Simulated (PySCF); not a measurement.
Species: C2H9FN2Si (charge +1 and doublet state).
Cartesian coordinates in Å at the GFN2-xTB level; atoms count from 1:
```
atom  x, y, z in Å
C1    -1.479   -0.851    0.226
N2    -0.484    0.145    0.178
C3    -0.836    1.400   -0.354
Si4    1.210   -0.215    0.695
N5     2.088   -0.392   -0.749
F6     1.003   -1.681    1.274
H7    -2.433   -0.506   -0.169
H8    -1.148   -1.746   -0.317
H9    -1.600   -1.208    1.257
H10   -1.687    1.828    0.191
H11    0.003    2.089   -0.313
H12   -1.181    1.305   -1.393
H13    1.548    0.723    1.736
H14    2.409    0.367   -1.327
H15    2.582   -1.249   -0.955
```

The hyperfine couplings belong to this conformer and change with its torsions.

As a line formula: `C[N+](C)[Si@H](N)F` [radical] (charge +1).

Method used: UKS B3LYP, pcH-1 on C F H N Si, non-relativistic, mean-field spin-orbit, GIAO in PySCF 2.14.0. Isolated species at its GFN2-xTB geometry (one conformer only). Couplings are sensitive to structure, and on GFN2-xTB geometries they can be far from those on DFT ones, by a factor of two or more for some ions and for spin on atoms past the first row. Stability of the SCF solution: not tested.

(1) Break the g tensor into its mass correction, gauge correction and orbital-Zeeman/spin–orbit terms.

(2) What effective moment and Curie constant follow for a powder?

(3) At 93.786 GHz, how far is the centre of the isotropic spectrum from where a free electron (g = 2.002319) resonates?

(4) What are the electron Larmor frequencies g μB B/h along the three axes at 1200 mT?

(5) In a frozen sample, at which fields do the three g values resonate at 9.5, 34, 94 and 263 GHz (hyperfine left aside), and which band first spreads them over more than twice a line width of 0.3 mT?

Results:

(1) 
| Δg (ppm) | 1 | 2 | 3 |
| --- | --- | --- | --- |
| relativistic mass correction | -210 | -210 | -210 |
| gauge correction | 4 | 43 | 26 |
| orbital Zeeman/spin–orbit | 111 | 2028 | 2132 |
| total | -95 | 1861 | 1947 |

So g = 2.00222, 2.00418, 2.00427 and g_iso = 2.00356; the tensor is close to axial: the two nearest values differ by 4 % of g3 − g1. Axes: g3 points within 10° of the N2–Si4 bond.

(2) With the mean of g² = 4.0142 and S(S+1) = 0.75: μ_eff = √(⟨g²⟩S(S+1)) = 1.735 μB and χT = 0.12505·⟨g²⟩·S(S+1) = 0.376 cm³ K/mol (cgs; spin-Hamiltonian part alone).

(3) B = hν/(g μB) with μB/h = 13.99624 MHz/mT gives 3346.52 mT for the free electron and 3344.45 mT at g_iso, 2.07 mT lower.

(4) 33.6284, 33.6612, 33.6627 GHz for g1, g2 and g3, a range of 34.3 MHz.

(5) 
| band | GHz | B(g3) mT | B(g2) mT | B(g1) mT | spread mT |
| --- | --- | --- | --- | --- | --- |
| X | 9.5 | 338.65 | 338.67 | 339.00 | 0.35 |
| Q | 34.0 | 1212.03 | 1212.08 | 1213.26 | 1.24 |
| W | 94.0 | 3350.89 | 3351.04 | 3354.31 | 3.42 |
| J | 263.0 | 9375.38 | 9375.78 | 9384.94 | 9.56 |

The spread grows in proportion to the frequency. Q band is the first where it exceeds 0.6 mT.

The Mulliken spin populations are largest on N2 (+0.78), N5 (+0.06), H12 (+0.06) and H8 (+0.06). N2 is the only atom above +0.15. The angles at N2 add up to 359.9°, so it is planar.

The HOMO–LUMO gaps are 8.03 eV among the α and 2.71 eV among the β orbitals.

Time and hardware: the PySCF run behind this (15 atoms in its input) took 67 s of wall time on one thread of Arm Neoverse V2, with a peak memory of 0.89 GiB. The host was shared, so the time is rough.
